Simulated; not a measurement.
Cost and result up the ladder for Cu(py)(NH2) (C5H7CuN2) (15 atoms). Charge 0, multiplicity 1. Geometry: B3LYP-D4/def2-SVP.

Cartesian coordinates in Å:
```
Cu 1.327 0.884 -1.458
N 0.128 0.088 -0.193
C -0.906 0.788 0.315
C -1.797 0.247 1.238
C -1.619 -1.073 1.659
C -0.549 -1.800 1.132
C 0.298 -1.187 0.214
H -1.014 1.817 -0.036
H -2.618 0.858 1.617
H -2.301 -1.526 2.381
H -0.366 -2.835 1.427
H 1.145 -1.723 -0.218
N 2.401 1.606 -2.747
H 2.515 2.618 -2.630
H 3.356 1.238 -2.702
```

Hardware A = 2 threads of AMD EPYC 7R13 on a shared host and a share (18 GiB) of an NVIDIA H100 80GB HBM3; B = 2 threads of AMD EPYC 7R13 on a shared host. Times are rough, and most runs start from the orbitals of an earlier one. No level here is sound enough to serve as a yardstick. Binding counts from free atoms at the same level (Cu doublet, N quartet, C triplet, H doublet; other spins of the atoms weren't run), without zero-point energy or a counterpoise term.

HSE06 is defined as in plane-wave codes, on full-range PBE exchange.

Run but left out: HF/def2-TZVP, MP2/def2-TZVP, CCSD(T)/def2-SVP (restricted singlet, unstable towards broken spin symmetry).

```
                              level  functions  binding energy per atom (eV)                        remarks
               PBE0-D4/def2-SVP [B]        164                          4.50  restricted SCF unstable in HF
               PBE-D4/def2-TZVP [A]        304                          4.58                              –
            HSE06-D4/def2-TZVPD [A]        370                          4.45  restricted SCF unstable in HF
             PBE0-D4/def2-TZVPD [A]        370                          4.44  restricted SCF unstable in HF
                PBE-D4/def2-SVP [B]        164                          4.65  restricted SCF unstable in HF
PBE0-D4/def2-TZVP (with forces) [A]        304                          4.44  restricted SCF unstable in HF
              PBE-D4/def2-TZVPD [A]        370                          4.59  restricted SCF unstable in HF
            r2SCAN-D4/def2-TZVP [A]        304                          4.42  restricted SCF unstable in HF
             HSE06-D4/def2-TZVP [A]        304                          4.44  restricted SCF unstable in HF
           r2SCANh-D4/def2-TZVP [A]        304                          4.38  restricted SCF unstable in HF
```

**Question.** Estimate how long each takes.

**Answer.** PBE-D4/def2-SVP [B] 4.1 s; PBE0-D4/def2-SVP [B] 6.5 s; HSE06-D4/def2-TZVP [A] 11 s; PBE0-D4/def2-TZVP (with forces) [A] 12 s; r2SCAN-D4/def2-TZVP [A] 12 s; PBE-D4/def2-TZVP [A] 12 s; PBE-D4/def2-TZVPD [A] 15 s; HSE06-D4/def2-TZVPD [A] 15 s; r2SCANh-D4/def2-TZVP [A] 15 s; PBE0-D4/def2-TZVPD [A] 16 s. On shared hardware such times vary by a factor of up to 3.
